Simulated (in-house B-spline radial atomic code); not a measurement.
Ionisation energies with and without relativity, with size and susceptibility from the Dirac run. Dirac energy differences include first-order Breit, QED and recoil terms. NIST's values go from ground level to ground level; the uncertainty of those that are theory runs from under 0.1 % in few-electron ions to several per cent in heavy many-electron ones. Computed with an all-electron radial atomic-structure program (B-spline basis): non-relativistic Hartree-Fock and Dirac-Hartree-Fock, averages of the configuration (point nuclei without relativity, finite nuclei with it).

```tsv
ion	configuration	configuration after	ionisation non-relativistic (eV)	ionisation Dirac Breit and QED (eV)	tabulated value (eV)	tabulated kind	radius at density 0.001 (bohr)	diamagnetic susceptibility (10⁻⁶ cm³/mol)
Be	[He] 2s2	[He] 2s1	8.044	8.045	9.322699	measured	4.17	-13.712
Al	[Ne] 3s2 3p1	[Ne] 3s2	5.498	5.489	5.985769	measured	4.599	-26.474
Mn	[Ar] 3d5 4s2	[Ar] 3d5 4s1	?	?	?	measured	?	?
Se	[Ar] 3d10 4s2 4p4	[Ar] 3d10 4s2 4p3	9.940	9.906	9.752368	measured	4.283	-32.466
Pm	[Xe] 4f5 6s2	[Xe] 4f5 6s1	4.404	4.623	5.58187	measured	5.4	-72.918
Hg	[Xe] 4f14 5d10 6s2	[Xe] 4f14 5d10 6s1	?	?	?	measured	?	?
Pb	[Xe] 4f14 5d10 6s2 6p2	[Xe] 4f14 5d10 6s2 6p1	6.207	6.155	7.41668	measured	4.8	-59.221
Rn	[Xe] 4f14 5d10 6s2 6p6	[Xe] 4f14 5d10 6s2 6p5	10.978	11.139	10.7485	measured	4.578	-60.582
Ac	[Rn] 6d1 7s2	[Rn] 7s2	6.057	4.277	5.380235	measured	5.625	-92.229
No	[Rn] 5f14 7s2	[Rn] 5f14 7s1	4.475	5.467	6.62621	measured	5.073	-70.2
Sg	[Rn] 5f14 6d4 7s2	[Rn] 5f14 6d3 7s2	?	?	?	semi-empirical	?	?
Bh	[Rn] 5f14 6d5 7s2	[Rn] 5f14 6d4 7s2	10.876	7.173	7.7	semi-empirical	4.751	-67.403
Hs	[Rn] 5f14 6d6 7s2	[Rn] 5f14 6d5 7s2	12.027	8.050	7.6	semi-empirical	4.653	-66.214
```

Q: Fill in the row of Mn.

A: ionisation non-relativistic (eV): 6.562; ionisation Dirac Breit and QED (eV): 6.636; tabulated value (eV): 7.434038; radius at density 0.001 (bohr): 4.65; diamagnetic susceptibility (10⁻⁶ cm³/mol): -33.709.

Q: Fill in the row of Hg.

A: ionisation non-relativistic (eV): 6.830; ionisation Dirac Breit and QED (eV): 8.514; tabulated value (eV): 10.4375; radius at density 0.001 (bohr): 4.381; diamagnetic susceptibility (10⁻⁶ cm³/mol): -49.244.

Q: Fill in the row of Sg.

A: ionisation non-relativistic (eV): 9.737; ionisation Dirac Breit and QED (eV): 6.300; tabulated value (eV): 7.8; radius at density 0.001 (bohr): 4.852; diamagnetic susceptibility (10⁻⁶ cm³/mol): -68.612.

Run times: 52 timed runs behind this needed 0.02 to 3.4 s of wall time each (median 0.28 s), on one thread (processor not recorded).
